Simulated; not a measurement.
Species: V0.5+. Configuration: [Ar] 3d3.5 4s1 (fractional occupations, a model configuration).

Method: scalar-relativistic Kohn-Sham, PBE, spin-unpolarised, spherical densities, point nucleus; computed with a radial shooting solver on a logarithmic mesh with Libxc functionals.

Energy parts (eV):
total: -25820.868
kinetic: 26060.109
electron-nucleus: -61425.403
Hartree: 10772.357
exchange-correlation: -1227.932

Orbitals (lengths in bohr, moments of r in powers of bohr; <r^-3> diverges for s and p1/2; r(max) is where P^2 peaks):
| orbital | occ. | eigenvalue (eV) | <r^-3> | r(max) | <1/r> | <r> |
|---|---|---|---|---|---|---|
| 1s | 2 | -5366.064 | - | 0.04349 | 22.84 | 0.06644 |
| 2s | 2 | -603.6082 | - | 0.2555 | 4.799 | 0.3082 |
| 2p | 6 | -504.1648 | 310.7 | 0.2080 | 4.701 | 0.2740 |
| 3s | 2 | -71.5677 | - | 0.8207 | 1.480 | 0.9521 |
| 3p | 6 | -45.4727 | 36.14 | 0.8472 | 1.343 | 1.023 |
| 4s | 1 | -7.0989 | - | 2.743 | 0.3949 | 3.282 |
| 3d | 3.5 | -6.9579 | 2.392 | 0.9064 | 0.9286 | 1.509 |

The highest occupied level is 3d at -6.958 eV. Summed over all electrons, <r^2> = 33.57 bohr^2, which gives a Langevin (diamagnetic) susceptibility term of -26.6 x 10^-6 cm^3/mol.

The run behind this took 0.08 s of wall time on one thread (processor not recorded).
